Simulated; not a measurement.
A geometry optimisation was started from the structure below. Li3O, start arrangement: zigzag chain, atoms in the order Li-Li-Li-O.

```xyz
4

Li    -0.5731     0.0000    -2.9918
Li     0.5731     0.0000    -0.9973
Li    -0.5731     0.0000     0.9973
O      0.5731     0.0000     2.9918
```
Charge 0, spin multiplicity 2.

### Question
Where does a relaxation with r2SCAN0/def2-TZVP, unrestricted as run take it?

### Answer
After 24 energy evaluations the energy has fallen by 136.9 kcal/mol and the atoms rearrange to a network that is planar, 6 bonds (3 Li with 3 neighbours, 1 O with 3 neighbours). Against the start: Newly counted as bonds: Li1–Li3 (3.99 → 2.90 Å), Li1–O4 (6.09 → 1.67 Å), Li2–O4 (3.99 → 1.67 Å). The end point (D3h): minimum.

Final geometry:
Bond lengths (Å): Li1–Li2 2.889, Li1–Li3 2.896, Li1–O4 1.669, Li2–Li3 2.889, Li2–O4 1.670, Li3–O4 1.669; angles (°): Li2–Li1–Li3 59.9, Li2–Li1–O4 30.1, Li3–Li1–O4 29.8, Li1–Li2–Li3 60.2, Li1–Li2–O4 30.1, Li3–Li2–O4 30.1, Li1–Li3–Li2 59.9, Li1–Li3–O4 29.8, Li2–Li3–O4 30.1, Li1–O4–Li2 119.8, Li1–O4–Li3 120.4, Li2–O4–Li3 119.8.

At the end point <S²> = 0.75. The multiplicity was held at 2; other spin states were not compared, and one may lie lower. Bonds are judged by distance (1.2 times the sum of covalent radii, 1.32 for bridging hydrogen, 1.5 where pieces are held stiffly; atoms across a flat four-ring of two O, N, S or halogen bridges, and doubly bridged s-block atoms, are not joined).
